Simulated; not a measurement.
All-electron atom: Po2+ in [Xe] 4f14 5d9 6s2 6p2 7s1 (not the ground configuration). Method: scalar-relativistic Kohn-Sham, LDA (Slater exchange, Perdew-Wang correlation), spin-unpolarised, spherical densities, finite nucleus; Fermi nuclear charge, rms radius 5.5628 fm; computed with a radial shooting solver on a logarithmic mesh with Libxc functionals.

Local quantities along the radius. ELF = 1/(1 + alpha^2) is the electron localisation function; alpha = (tau - tau_W)/tau_unif compares the Pauli kinetic energy density with that of the uniform gas; s = |grad rho|/(2 (3 pi^2)^(1/3) rho^(4/3)) is the reduced gradient; r v_xc is r times the local exchange-correlation potential (hartree bohr); -r V(r) is the screened charge that the Kohn-Sham potential presents (atomic units). tau is taken from the large components.

r (bohr),ELF,alpha,s,r v_xc,-r V(r)
0.001863,0.999,0.02911,0.7067,-0.1660,82.95
0.002565,0.999,0.03624,0.6501,-0.2101,82.56
0.003532,0.998,0.04871,0.6216,-0.2620,82.01
0.004904,0.995,0.07312,0.6199,-0.3215,81.26
0.006753,0.985,0.1235,0.6448,-0.3820,80.28
0.009374,0.943,0.2467,0.6936,-0.4395,78.94
0.01291,0.767,0.5507,0.7348,-0.4852,77.25
0.01792,0.426,1.160,0.6598,-0.5270,75.01
0.02468,0.351,1.360,0.4067,-0.5953,72.24
0.03426,0.599,0.8177,0.2808,-0.7179,68.68
0.04718,0.742,0.5893,0.3727,-0.8393,64.42
0.06497,0.547,0.9096,0.4772,-0.8993,59.34
0.09019,0.359,1.337,0.2934,-0.9672,53.29
0.1242,0.649,0.7355,0.2374,-1.139,46.64
0.1724,0.616,0.7900,0.4521,-1.206,39.31
0.2375,0.294,1.551,0.2937,-1.191,31.92
0.3296,0.668,0.7048,0.2104,-1.409,24.45
0.4539,0.622,0.7792,0.4835,-1.418,18.04
0.6302,0.320,1.456,0.4831,-1.249,12.88
0.8678,0.617,0.7882,0.4010,-1.271,9.049
1.195,0.541,0.9205,0.6435,-1.193,6.304
1.659,0.373,1.295,0.8024,-1.028,4.558
2.285,0.371,1.303,1.077,-0.8811,3.587
3.172,0.108,2.877,1.320,-0.7240,3.008
4.368,0.308,1.499,1.436,-0.6514,2.732
6.063,0.870,0.3873,3.575,-0.4961,2.506
8.35,0.958,0.2094,13.19,-0.2462,2.247

On this mesh the ELF has minima near r = 0.021, 0.090, 0.24, 0.63, 1.7, 3.2 bohr, which separate the shells, and maxima near 0.047 (0.74), 0.15 (0.71), 0.39 (0.71), 1.0 (0.64), 1.9 (0.40).

Time and hardware: the run behind this took 0.22 s on one thread (processor not recorded).
